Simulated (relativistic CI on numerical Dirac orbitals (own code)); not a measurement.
## Es XXXVIII: sensitivity of the levels to the model

Base calculation: Dirac-Coulomb-Breit CI, KLI orbitals optimised for each configuration, model QED (radiative potential, 1s self-energy scaled to tabulated hydrogen-like ionisation energies), unscaled Slater integrals.

CI space (outside the closed core [Kr]): 4d¹⁰4f¹⁴5s², 4d¹⁰4f¹⁴5s5p, 4d¹⁰4f¹⁴5s5d, 4d¹⁰4f¹⁴5s5f, 4d¹⁰4f¹⁴5p5d, 4d¹⁰4f¹³5s²5p, 4d¹⁰4f¹⁴5s5g, 4d¹⁰4f¹³5s²5d, 4d¹⁰4f¹⁴5s6s, 4d¹⁰4f¹⁴5p5g, 4d¹⁰4f¹⁴5d5f, 4d¹⁰4f¹⁴5s6p, 4d¹⁰4f¹³5s²5f, 4d¹⁰4f¹⁴5s6d, 4d⁹4f¹⁴5s²5p, 4d¹⁰4f¹³5s²6s, 4d¹⁰4f¹⁴5s6f, 4d¹⁰4f¹⁴5p², 4d¹⁰4f¹³5p³, 4d¹⁰4f¹³5p²5d, 4d¹⁰4f¹⁴5d², 4d¹⁰4f¹³5p5d², 4d¹⁰4f¹³5d³, 4d¹⁰4f¹⁴5f², 4d¹⁰4f¹³5p5f², 4d¹⁰4f¹³5d5f², 4d¹⁰4f¹⁴5p5f, 4d¹⁰4f¹³5p²5f, 4d¹⁰4f¹³5p5d5f, 4d¹⁰4f¹⁴5g², 4d¹⁰4f¹³5p5g², 4d¹⁰4f¹³5d5g², 4d¹⁰4f¹⁴5d5g, 4d¹⁰4f¹³5p5d5g, 4d¹⁰4f¹³5d²5g. Double excitations out of closed p, d and f shells are left out; levels of such configurations are missing from the list, as are those of other unlisted configurations, and high levels can miss mixing partners. These lack a partner that the ground configuration has and come out too high: 4d⁹4f¹⁴5s²5p, 4d¹⁰4f¹³5s²6s, 4d¹⁰4f¹³5s²5f.

Variants: (1) P86 correlation estimate; (2) Breit term removed; (3) non-relativistic limit. Shifts of the energy above 4d¹⁰4f¹⁴5s² ¹S0, in cm⁻¹, for the lowest level and the first level of each name with at least 55 % of one term (blank where a level changes its place among those of its configuration and J or its character, or is not in the variant):

| Level | Base | Δ(1) | Δ(2) | Δ(3) |
| --- | --- | --- | --- | --- |
| 4d¹⁰4f¹⁴5s² ¹S0 | 0 | 0 | 0 | 0 |
| 4d¹⁰4f¹⁴5s5p ³P°0 | 596811 | +1984 | -7296 | -117152 |
| 4d¹⁰4f¹⁴5s5p ³P°1 | 644905 | +1987 | -7072 | -165246 |
| 4d¹⁰4f¹⁴5p² ³P0 | 1348597 | +3755 | -14571 | -294238 |
| 4d¹⁰4f¹⁴5s5p ³P°2 | 1565036 | +1986 | +2451 | -1085377 |
| 4d¹⁰4f¹⁴5s5p ¹P°1 | 1661952 | +1995 | +2556 | -1046737 |
| 4d¹⁰4f¹⁴5p² ³P1 | 2270675 | +3768 | -4957 | -1216316 |
| 4d¹⁰4f¹⁴5p² ¹D2 | 2281156 | +3775 | -4542 |  |
| 4d¹⁰4f¹³5s²5p ³D3 | 2479231 | +10101 | -18310 | +1516544 |
| 4d¹⁰4f¹³5s²5p ³G3 | 2623845 | +10103 | -13485 | +1385016 |
| 4d¹⁰4f¹⁴5s5d ³D1 | 2633240 | +4036 | +5410 | -1143611 |
| 4d¹⁰4f¹⁴5s5d ³D2 | 2658609 | +4984 | +4145 | -1168980 |
| 4d¹⁰4f¹⁴5s5d ³D3 | 2809201 | +4039 | +8248 | -1319571 |
| 4d¹⁰4f¹⁴5s5d ¹D2 | 2851753 | +4036 | +7863 | -1280520 |

At this charge energies of transitions that change n are usually good to better than 1 %, and those within a shell (Δn = 0) to a few per cent.

Ionisation energy from the two ground configurations alone: base 1481.64 eV; P86 correlation estimate 1482.72 eV; Breit term removed 1483.26 eV. The NIST ASD value (theoretical) is 1480 eV.

LS names give the leading component of a level, which can be under half, so a name can repeat, a term be missing and a line seem to break the LS rules.

Cost: 4 timed runs behind this took 9.7 to 15 s of wall time each, on one thread of Intel Xeon 6975P-C (Granite Rapids). The hosts were shared, so the times are rough.
